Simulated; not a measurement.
```yaml
crystal:
  periodic: [false, false, false]
  atoms:
    - {symbol: Mg, position_ang: [1.308312, -3.609191, 1.133365]}
    - {symbol: Mg, position_ang: [2.423815, -4.406829, -1.365167]}
    - {symbol: Mg, position_ang: [-1.921930, 2.894132, 1.988400]}
    - {symbol: Mg, position_ang: [-2.127168, 4.754718, -0.160651]}
    - {symbol: Mg, position_ang: [-0.196698, -0.230125, 1.007249]}
    - {symbol: Mg, position_ang: [-0.661507, 1.889079, -0.669239]}
    - {symbol: Mg, position_ang: [1.012940, -1.480467, -1.112172]}
    - {symbol: O, position_ang: [-1.045004, 1.423314, 1.311570]}
    - {symbol: O, position_ang: [-0.518775, -0.117456, -1.068446]}
    - {symbol: O, position_ang: [2.183487, -5.018756, 0.359447]}
    - {symbol: O, position_ang: [-2.575135, 4.564199, 1.619678]}
    - {symbol: O, position_ang: [0.618034, -1.922378, 0.871688]}
    - {symbol: O, position_ang: [1.900804, -2.807763, -2.049420]}
    - {symbol: O, position_ang: [0.858994, 0.512758, -0.653507]}
    - {symbol: O, position_ang: [-1.260171, 3.554744, -1.212796]}
basis:
  gaussian: {orbitals: def2-TZVP}
magnetization: {spin_polarized: true, initial_magnetization: 2}
hamiltonian: {xc: pbe0, dispersion: d4}
scf: {omitted_lower_state_checks: [starts]}
output: {orbitals: {seedname: orbitals}}
```

```sh
$ dft run in.yaml --threads 4 --pin off --events-out ev --progress --plain --max-ram 6963MiB
```

Task: Does this run fit into the memory that it is given?

Result: No. It has 472 basis functions, and the program plans for 9 GiB where 7 GiB are given.

The PBE0-D4/def2-TZVP single point behind this (15 atoms in its input) lasted 11 s of wall time on 4 threads of Arm Neoverse V1. The host was shared, and the program was a development build.
